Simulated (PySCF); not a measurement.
Results of a calculation; reference values are marked as such.
SiGe3H9O

The system: SiGe3H9O, a small molecule (built as: Si site whose three back bonds go to GeH3, GeH3, OGeH3); neutral, doublet. The structure, one conformer, was relaxed in the gas phase by PBE0-D3(BJ)/def2-SVP. No frequency run checks that it is a minimum.

SMILES: [GeH3][O][Si]([GeH3])[GeH3]

Coordinates in Å:
```
Si1     0.563    0.034    0.687
Ge2     2.682   -0.353   -0.341
Ge3    -0.445    2.102    0.007
O4     -0.396   -1.278    0.305
Ge5    -2.139   -1.658    0.360
H6      3.628    0.829   -0.053
H7      2.542   -0.509   -1.871
H8      3.318   -1.640    0.217
H9      0.537    3.250    0.310
H10    -0.786    2.130   -1.500
H11    -1.750    2.363    0.788
H12    -2.560   -1.793    1.833
H13    -2.298   -2.980   -0.401
H14    -2.901   -0.510   -0.328
```

EPR values by unrestricted B3LYP, IGLO-III on O Si, def2-TZVP-core on Ge, pcH-1 on H (-core: s and p functions uncontracted, three tight s functions added).

Predict g and the largest hyperfine couplings. Where does the spin sit?

g = 2.0005, 2.0014, 2.0060. The spin sits on Si1 (82 %, bonded to 2 Ge + 1 O) by Mulliken populations.
```csv
atom,isotope,isotropic (MHz),"dipolar, principal values (MHz)"
Si1,29Si,-466.2,"-136.9, 67.3, 69.6"
H10,1H,73.7,"-1.8, -0.5, 2.3"
H7,1H,68.6,"-1.8, -0.6, 2.4"
O4,17O,-16.1,"-30.6, 14.8, 15.8"
Ge3,73Ge,-27.8,"-5.9, 2.3, 3.6"
Ge2,73Ge,-26.0,"-5.7, 2.3, 3.4"
```

How do the isotropic couplings move with BHandHLYP?

Si1 -466.2 to -498.4 MHz, H10 73.7 to 72.1 MHz, H7 68.6 to 66.9 MHz, O4 -16.1 to -22.1 MHz.

Hyperfine couplings lack scalar relativity, which matters from Cu on.

Cost: of two timed runs behind this (inputs of 14 atoms), the shorter took 12 min of wall time and the longer 15 min, on one thread of AMD EPYC 7R43. The hosts were shared with other jobs, which can slow a run.
